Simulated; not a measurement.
An input meant for GeH2Me(OMe) (C₂H₈GeO) (charge 0, singlet).

```yaml
crystal:
  periodic: [false, false, false]
  atoms:
    - {symbol: Ge, position_ang: [0.423561, 0.570950, 0.284533]}
    - {symbol: H, position_ang: [0.425937, 0.575249, 1.845708]}
    - {symbol: H, position_ang: [1.894094, 0.524356, -0.237564]}
    - {symbol: C, position_ang: [-0.597006, 2.052164, -0.469915]}
    - {symbol: H, position_ang: [-0.157326, 3.020873, -0.161720]}
    - {symbol: H, position_ang: [-1.644455, 2.004120, -0.115472]}
    - {symbol: H, position_ang: [-0.589811, 1.989665, -1.574929]}
    - {symbol: O, position_ang: [-0.434078, -0.916063, -0.283748]}
    - {symbol: C, position_ang: [0.070709, -2.175166, 0.101816]}
    - {symbol: H, position_ang: [1.112503, -2.358276, -0.260572]}
    - {symbol: H, position_ang: [-0.577309, -2.963465, -0.338036]}
    - {symbol: H, position_ang: [0.073182, -2.324396, 1.209910]}
basis:
  gaussian: {orbitals: def2-mTZVP}
total_charge: -3
magnetization: {spin_polarized: true, initial_magnetization: 1}
hamiltonian: {xc: {name: B3LYP5}}
scf: {lower_state_search: off}
```

```sh
$ dft run in.yaml --threads 4 --pin off --events-out ev --progress --plain --max-ram 3916MiB
```

Shortened log:

```
Functional definition: B3LYP5
1194 factors; integrals over basis functions are off by at most 1.2e-3 eV
mean field evaluation 1: about -60719.5963 eV, gradient 7.9e1 eV
mean field evaluation 2: about -60599.8922 eV, gradient 1.9e2 eV
mean field evaluation 4: about -60734.2695 eV, gradient 3.7e1 eV
mean field evaluation 8: about -60747.5793 eV, gradient 1.6e0 eV
mean field evaluation 16: about -60747.7499 eV, gradient 2.9e-1 eV
mean field evaluation 32: about -60747.7753 eV, gradient 2.7e-3 eV
a density is far from that of the atoms, so the factors are made again for it
1243 factors; integrals over basis functions are off by at most 6.9e-4 eV
mean field -60747.77521967 eV, -2232.4395630020 hartree, gradient 3.4e-6 eV, S^2 0.888023; 0 other end points of the search recorded, 0 dependent functions left out
reference -60747.77554947 eV, -2232.4395751218 hartree; 32, 31 occupied and 90, 91 virtual orbitals, 1243 factors
Total energy: -60747.77554947 eV, -2232.4395751218 hartree
Checks for a lower state left out: stability, starts, cluster_reference, orbital_swaps, neighbouring_geometries, increment
```

(1) Something in this input is off. What?

Results:

(1) The charge is far from what the species holds (-3 typed, 0 meant). Self-consistency was reached. The result belongs to that input, not to the species as meant. The highest occupied level of an anion often lies above zero with these methods, and sets without diffuse functions describe the outer electron poorly. The charge -3 doublet is spin-contaminated (final ⟨S²⟩ up to 0.89, 0.75 for a pure state).

Timing: the run behind this (12 atoms in its input) took 5.5 s on 4 threads of Arm Neoverse V1. The host was shared, and the program was a development build.
